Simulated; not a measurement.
The gradient vanishes at this geometry of F2H3W (charge +1), reached from a start meant as [WH3F2]+ (point group Cs).

```xyz
6

W      0.7082     0.0185     0.0000
F      2.4662    -0.2564     0.0000
F      0.1270     1.7262     0.0000
H     -1.6544     0.3946     0.0000
H     -1.5600    -0.3708     0.0000
H     -0.0870    -1.5124     0.0000
```
Charge +1, spin multiplicity 1.

Is this stationary point a minimum or a saddle point for PBE/def2-TZVP with def2 ECPs, restricted? Give the evidence from the Hessian.

Saddle of order 2, 512i, 90i cm⁻¹. Harmonic wavenumbers (cm⁻¹): 512i, 90i, 180, 285, 337, 494 (the lowest ones). The lowest imaginary mode moves mainly H6. Stepping along it and relaxing lowers the energy by 62.1 kcal/mol: it rearranges (lost H4–H5; formed W1–H4), and the centre is five-coordinate with largest angles of 138° and 117°, and the point group is then C2v (minimum). Spin–orbit coupling is left out, which matters for heavy atoms. At the first point: The multiplicity was held at 1; other spin states were not compared, and one may lie lower.
